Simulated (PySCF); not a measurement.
C$_{3}$H$_{10}$BCl$_{2}$N, singlet, geometry from GFN2-xTB, atoms displaced at random by about 0.03 Å a coordinate; PySCF with PBE0/STO-3G, gradient.

PySCF was given this input:
```python
from pyscf import gto, scf, dft

mol = gto.Mole()
mol.atom = '''
    B     0.33623451    0.28886096   -0.20424383
    Cl    0.12400012    1.54293884    1.18390174
    Cl    1.79130343   -0.71349103    0.06375280
    C     0.22286759    0.95960012   -1.63858139
    H     1.13207163    1.64625738   -1.72033956
    H    -0.70423085    1.56283095   -1.78938372
    H     0.28879277    0.19004791   -2.38583671
    C    -0.94347179   -1.93947722   -0.77005110
    N    -0.94036294   -0.74767878    0.15361549
    C    -2.27228753   -0.07436115    0.10039192
    H    -1.69567017   -2.63006941   -0.45132847
    H    -1.17910025   -1.51414275   -1.81936809
    H     0.05603910   -2.36821219   -0.75438426
    H    -0.71952344   -0.98179531    1.05827682
    H    -3.01678878   -0.74287312    0.42930134
    H    -2.49210565    0.19783566   -0.91090327
    H    -2.23773583    0.74868989    0.77665687
'''
mol.basis = 'sto-3g'
mol.verbose = 3
mol.build()

mf = dft.RKS(mol)
mf.xc = 'pbe0'
mf.kernel()
g = mf.nuc_grad_method()
grad = g.kernel()
```

Output, abridged:

```
converged SCF energy = -1107.50818209346
--------------- RKS gradients ---------------
         x                y                z
0 B     0.0328886262    -0.0267342257    -0.0096510803
1 Cl    -0.0002945782    -0.0026881993    -0.0014010023
2 Cl    -0.0294002712     0.0218442938    -0.0022412694
3 C    -0.0150979294    -0.0301253273    -0.0143743017
4 H     0.0289777130     0.0185252307     0.0049768374
5 H    -0.0148064460     0.0081209980    -0.0017030013
6 H    -0.0021599092     0.0068615113     0.0200271082
7 C    -0.0017914494    -0.0337084840     0.0405899146
8 N     0.0023154194    -0.0379496142     0.1192317660
9 C    -0.0139362827     0.0042687645    -0.0034257639
10 H     0.0183641177     0.0197137747    -0.0055320468
11 H    -0.0078489991     0.0198397790    -0.0359940773
12 H    -0.0086413272     0.0060335041     0.0005418110
13 H    -0.0168078972     0.0369574577    -0.1066793270
14 H     0.0298303755     0.0301926674    -0.0136267365
15 H     0.0006538176    -0.0124317779     0.0209921475
16 H    -0.0022437888    -0.0287532016    -0.0117467070
----------------------------------------------
```
